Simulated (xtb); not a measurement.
xtb input (GFN2-xTB):

```bash
xtb mol.xyz --gfn 2 --sp --chrg 0 --uhf 1
```
mol.xyz:
```
1

In     0.00000000     0.00000000     0.00000000
```

End of the output:

```
         :::::::::::::::::::::::::::::::::::::::::::::::::::::
         ::                     SUMMARY                     ::
         :::::::::::::::::::::::::::::::::::::::::::::::::::::
         :: total energy              -1.125937778890 Eh    ::
         :: gradient norm              0.000000000000 Eh/a0 ::
         :: HOMO-LUMO gap              0.000000000000 eV    ::
         ::.................................................::
         :: SCC energy                -1.125937778890 Eh    ::
         :: -> isotropic ES            0.000000000000 Eh    ::
         :: -> anisotropic ES          0.000000000000 Eh    ::
         :: -> anisotropic XC          0.000000000000 Eh    ::
         :: -> dispersion              0.000000000000 Eh    ::
         :: repulsion energy           0.000000000000 Eh    ::
         :: add. restraining           0.000000000000 Eh    ::
         :: total charge              -0.000000000000 e     ::
         :::::::::::::::::::::::::::::::::::::::::::::::::::::

           -------------------------------------------------
          |                Property Printout                |
           -------------------------------------------------

    * Orbital Energies and Occupations

         #    Occupation            Energy/Eh            Energy/eV
      -------------------------------------------------------------
         1        2.0000           -0.4792446             -13.0409
         2        0.3333           -0.1656345              -4.5071 (HOMO)
         3        0.3333           -0.1656345              -4.5071 (LUMO)
         4        0.3333           -0.1656345              -4.5071
         5                         -0.0296077              -0.8057
         6                         -0.0296077              -0.8057
         7                         -0.0296077              -0.8057
         8                         -0.0296077              -0.8057
         9                         -0.0296077              -0.8057
      -------------------------------------------------------------
                  HL-Gap            0.0000000 Eh            0.0000 eV
             Fermi-level           -0.2443662 Eh           -6.6495 eV

     #   Z          covCN         q      C6AA      α(0)
     1  49 In       0.000    -0.000   775.155    72.881

 Mol. C6AA /au·bohr⁶  :        775.154620
 Mol. C8AA /au·bohr⁸  :     114626.531992
 Mol. α(0) /au        :         72.881387

Wiberg/Mayer (AO) data.
largest (>0.10) Wiberg bond orders for each atom

 ---------------------------------------------------------------------------
     #   Z sym  total        # sym  WBO       # sym  WBO       # sym  WBO
 ---------------------------------------------------------------------------
     1  49 In   0.000
 ---------------------------------------------------------------------------

molecular dipole:
                 x           y           z       tot (Debye)
 q only:        0.000       0.000       0.000
   full:        0.000       0.000       0.000       0.000
molecular quadrupole (traceless):
                xx          xy          yy          xz          yz          zz
 q only:        0.000       0.000       0.000       0.000       0.000       0.000
  q+dip:        0.000       0.000       0.000       0.000       0.000       0.000
Note: The following floating-point exceptions are signalling: IEEE_DENORMAL
normal termination of xtb
   full:        0.000       0.000       0.000       0.000       0.000       0.000

           -------------------------------------------------
          | TOTAL ENERGY               -1.125937778890 Eh   |
          | GRADIENT NORM               0.000000000000 Eh/α |
          | HOMO-LUMO GAP               0.000000000000 eV   |
           -------------------------------------------------

------------------------------------------------------------------------
------------------------------------------------------------------------
 total:
 SCF:
```
